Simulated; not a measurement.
Input (B2GP-PLYP/def2-TZVPD):

Input:
```yaml
crystal:
  periodic: [false, false, false]
  atoms:
    - {symbol: C, position_ang: [-0.57153523, 0.14375636, 0.12078110]}
    - {symbol: N, position_ang: [0.73489764, -0.28738991, -0.23340796]}
    - {symbol: H, position_ang: [-0.87698954, 0.12027364, 1.22000294]}
    - {symbol: H, position_ang: [-1.32437512, -0.51032725, -0.36254457]}
    - {symbol: H, position_ang: [-0.90475479, 1.19114357, -0.18595523]}
    - {symbol: H, position_ang: [1.39104735, 0.34810127, 0.23766597]}
basis:
  gaussian:
    orbitals: def2-TZVPD
hamiltonian:
  xc: {name: B2GP-PLYP}
total_charge: -1
magnetization: {spin_polarized: false}
correlation: {electrons: outside_noble_gas}
```

Output:

```
Functional definition: B2GP-PLYP
integrals: 0.06 GiB planned
781 factors; integrals over basis functions are off by at most 8.6e-4 eV
mean field: 0.32 GiB planned
mean field evaluation 1: about -2582.9716 eV, gradient 1.9e1 eV
mean field evaluation 2: about -2582.9709 eV, gradient 1.9e1 eV
mean field evaluation 4: about -2583.8960 eV, gradient 2.6e0 eV
mean field evaluation 8: about -2583.9140 eV, gradient 4.5e-2 eV
mean field evaluation 16: about -2583.9140 eV, gradient 4.7e-6 eV
mean field -2583.91400256 eV, -94.9570881544 hartree, gradient 4.7e-6 eV, S^2 0.000000; 0 other end points of the search recorded, 0 dependent functions left out
2 core orbitals not correlated
reference -2583.91410958 eV, -94.9570920872 hartree; 7, 7 occupied and 101, 101 virtual orbitals, 781 factors
second order -12.98971776 eV of doubles, -0.00000000 eV of singles
Total energy: -2588.59040798 eV, -95.1289428835 hartree
```
